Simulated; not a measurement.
The O5–H6 bond of H5InO (SMILES O.[InH3]) is stretched (multiplicity 1, the rest rigid).
Geometry at rest (charge 0, multiplicity 1):
```csv
atom,x (Å),y (Å),z (Å)
In,-0.3610,0.1731,-0.0544
H,-0.8208,0.5118,1.5789
H,0.3686,1.4174,-1.0291
H,-0.9457,-1.2646,-0.8430
O,1.8359,-0.8736,0.3755
H,2.5385,-0.3857,-0.0707
H,1.8590,-1.7723,0.0255
```

Correlated levels freeze the cores. Filled d and f shells under p-block atoms count as core.

The values were computed with an electronic-structure code. Values without a source in brackets are computed. In def2 rows elements past Kr take small-core potentials, without spin–orbit coupling.

Energies above the point at 0.965 Å (the B3LYP-D3(BJ) bond length), FIC-MRCISD+Q on CASSCF(4,3)/def2-TZVPP (kcal/mol): 6.10 at 0.868 Å; 4.97 at 1.061 Å; 125.10 at 3.087 Å.

Take the last value as the depth D of a Morse curve D(1 − e^(−a(R − R₀)))², fit a and R₀ to the two near points, and test it at 1.302 and 1.688 Å.


With D = 125.1, both near points (counted from the curve's value at 0.965 Å) are met by a = 2.18 Å⁻¹ and R₀ = 0.960 Å, so k = 2Da² = 1193 kcal/(mol Å²). The curve then gives 34.7 and 79.3 kcal/mol; the level itself gives 35.5 and 84.7, so Morse is off by -0.8 and -5.4.

Doubts at one or more of the structures used: active orbitals that take no part (FIC-MRCISD+Q on CASSCF(4,3)/def2-TZVPP).
